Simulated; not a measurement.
Molecular dynamics of B₉SN₉

Input file:

```yaml
accuracy: low
crystal:
  lattice:
    - [7.53, 0.0, 0.0]
    - [-3.765, 6.521171, 0.0]
    - [0.0, 0.0, 13.0]
  atoms:
    - { symbol: B, position: [0.00143763, -0.0027481, 0.07362135] }
    - { symbol: "N", position: [0.22304817, 0.10894613, 0.07205564] }
    - { symbol: B, position: [0.00131512, 0.3321947, 0.07430482] }
    - { symbol: "N", position: [0.22297735, 0.44231466, 0.07352699] }
    - { symbol: B, position: [0.00097111, 0.66442339, 0.07229198] }
    - { symbol: "N", position: [0.22321299, 0.77568115, 0.07279778] }
    - { symbol: B, position: [0.3346227, -0.00173079, 0.07150059] }
    - { symbol: "N", position: [0.55590232, 0.10939713, 0.07003082] }
    - { symbol: B, position: [0.33419886, 0.33104085, 0.07268081] }
    - { symbol: "N", position: [0.55633163, 0.44219709, 0.0719261] }
    - { symbol: B, position: [0.33343455, 0.66420079, 0.07385692] }
    - { symbol: "N", position: [0.55613195, 0.77505178, 0.07472896], spin: 0.06 }
    - { symbol: B, position: [0.66649535, -0.00166285, 0.07737552] }
    - { symbol: "N", position: [0.89011676, 0.10908501, 0.07542252], spin: 0.07 }
    - { symbol: B, position: [0.66713573, 0.3308025, 0.07156414] }
    - { symbol: "N", position: [0.88976793, 0.44223141, 0.07283342] }
    - { symbol: B, position: [0.66795794, 0.66386946, 0.07327863] }
    - { symbol: "N", position: [0.88999846, 0.77535152, 0.07135891] }
    - { symbol: S, position: [0.72524073, 0.95551006, 0.27253681], spin: 1.22 }
magnetization:
  spin_polarized: true
basis:
  ecutwfc: 420.0
kpoints:
  mp_grid: { grid: [2, 2, 1] }
hamiltonian:
  xc: pbesol
scf:
  occupations: { method: fermi_dirac, width: 0.05 }
  lower_state_search: "off"
md:
  timestep: 1
  n_steps: 130
  ensemble: nvt_langevin
  temperature: 900.0
  initial_velocities: maxwell_boltzmann
  seed: 577408
  friction: 0.05
```

Run as:

```bash
$ dft run input.yaml --threads 2 --pin off --max-ram 5120MiB --backend cpu --events-out ev --progress --plain --runs-dir out
```

It starts from a partly relaxed structure (largest force component 0.08 eV/Å).

Output, in part (step lines):

```
md step     0: t =     0.00 fs  T =   852.6 K  F+E_penalty+E_count = -5685.61575516 eV  E_kin = 2.094012 eV  (18 SCF iters)
md step     1: t =     1.00 fs  T =   845.4 K  F+E_penalty+E_count = -5685.53541261 eV  E_kin = 2.076306 eV  (11 SCF iters)
md step     2: t =     2.00 fs  T =   847.8 K  F+E_penalty+E_count = -5685.31774379 eV  E_kin = 2.082076 eV  (11 SCF iters)
md step     3: t =     3.00 fs  T =   831.9 K  F+E_penalty+E_count = -5684.99290051 eV  E_kin = 2.043033 eV  (10 SCF iters)
md step     4: t =     4.00 fs  T =   766.8 K  F+E_penalty+E_count = -5684.59844318 eV  E_kin = 1.883157 eV  (10 SCF iters)
md step     5: t =     5.00 fs  T =   629.9 K  F+E_penalty+E_count = -5684.19457521 eV  E_kin = 1.547091 eV  (11 SCF iters)
md step     6: t =     6.00 fs  T =   532.5 K  F+E_penalty+E_count = -5683.86943324 eV  E_kin = 1.307748 eV  (11 SCF iters)
md step     7: t =     7.00 fs  T =   506.5 K  F+E_penalty+E_count = -5683.65297929 eV  E_kin = 1.243856 eV  (12 SCF iters)
[... lines left out ...]
md step   130: t =   130.00 fs  T =   903.3 K  F+E_penalty+E_count = -5683.38195299 eV  E_kin = 2.218384 eV  (12 SCF iters)
```

The steps, from the saved trajectory:

| time (fs) | T (K) | potential energy less start (eV) |
| --- | --- | --- |
| 0.0 | 853 | 0.000 |
| 4.0 | 767 | 1.017 |
| 8.0 | 512 | 2.103 |
| 12.0 | 514 | 1.950 |
| 16.0 | 859 | 1.487 |
| 20.0 | 773 | 1.531 |
| 24.0 | 856 | 1.336 |
| 28.0 | 998 | 1.454 |
| 32.0 | 516 | 2.109 |
| 36.0 | 739 | 1.756 |
| 40.0 | 860 | 1.639 |
| 44.0 | 774 | 1.964 |
| 48.0 | 845 | 1.774 |
| 52.0 | 991 | 1.241 |
| 56.0 | 719 | 1.394 |
| 60.0 | 747 | 1.297 |
| 64.0 | 844 | 1.271 |
| 68.0 | 735 | 1.903 |
| 72.0 | 668 | 2.442 |
| 76.0 | 886 | 2.412 |
| 80.0 | 904 | 2.126 |
| 84.0 | 1022 | 1.745 |
| 88.0 | 1109 | 1.652 |
| 92.0 | 799 | 2.312 |
| 96.0 | 924 | 2.135 |
| 100.0 | 774 | 2.198 |
| 104.0 | 908 | 2.158 |
| 108.0 | 778 | 2.515 |
| 112.0 | 978 | 2.462 |
| 116.0 | 1227 | 2.079 |
| 120.0 | 807 | 2.524 |
| 124.0 | 967 | 2.421 |
| 128.0 | 982 | 2.112 |

All steps were run. A run of 0.13 ps of so small a system gives no equilibrium averages. Limits of this set-up: slab without dipole correction, low accuracy level.

Mean squared displacements from the first frame to the last, about the centre of mass: B 0.04 Å², N 0.04 Å², S 0.28 Å².

Last frame:

```xyz
19
Lattice="7.5300 0.0000 0.0000 -3.7650 6.5212 0.0000 0.0000 0.0000 13.0000" Properties=species:S:1:pos:R:3
B -0.011 0.158 0.962
N 1.230 0.812 1.090
B -1.326 2.132 1.268
N -0.065 2.894 1.448
B -2.427 4.428 1.003
N -1.178 5.094 1.178
B 2.536 0.035 0.946
N 3.784 0.819 0.978
B 1.258 2.296 1.283
N 2.499 2.993 1.119
B 0.050 4.422 1.332
N 1.312 5.065 1.307
B 4.991 -0.035 0.999
N 6.268 0.790 0.976
B 3.788 2.349 1.027
N 5.092 2.979 1.012
B 2.548 4.412 0.924
N 3.820 5.169 0.891
S 2.037 6.883 3.608
```

The run took 24 min on 2 threads of Arm Neoverse V2, on a shared host, peak memory 1 GiB.
